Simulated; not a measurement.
Fractional charge and spin in the 6d shell of bohrium: the spin-up occupation runs from 1 to 2 and the spin-down occupation from 1 to 2; the fullest corner is Bh2+, [Rn] 5f14 7s(up 0.5, down 0.5) 6d(up 2, down 2). Calculated with a radial shooting solver on a logarithmic mesh with Libxc functionals: scalar-relativistic Kohn-Sham, BLYP, spin-polarised, spherical densities, finite nucleus; Fermi nuclear charge, rms radius of each element as measured or else 0.836 A^(1/3) + 0.57 fm. Energy (eV) above the fullest corner. The planes named below are the two flat planes that join the four corners, with an edge along up + down = one added electron.

\begin{tabular}{lrrrrr}
down \ up & 1 & 1.25 & 1.5 & 1.75 & 2 \\ \hline
1 & 64.643 & 54.071 & 44.213 & 35.058 & 26.596 \\
1.25 & 54.071 & 44.255 & 35.140 & 26.715 & 18.969 \\
1.5 & 44.213 & 35.140 & 26.755 & 19.047 & 12.003 \\
1.75 & 35.058 & 26.715 & 19.047 & 12.041 & 5.685 \\
2 & 26.596 & 18.969 & 12.003 & 5.685 & 0.000 \\
\end{tabular}

Corners above the fullest one (they belong to Bh3+ and the next ion): (up 2, down 1) 26.596 eV, (up 1, down 2) 26.596 eV, (up 1, down 1) 64.643 eV. With half an added electron in each spin the energy lies 0.159 eV from the planes, and with half an added electron in spin up alone -1.407 eV. The planes are only a guide here: the flat-plane condition holds for ground states with one frontier orbital, while this shell is degenerate and averaged over m.

Cost: 15 timed runs behind this needed 0.31 to 3.8 s of wall time each (median 0.31 s), on one thread (processor not recorded).
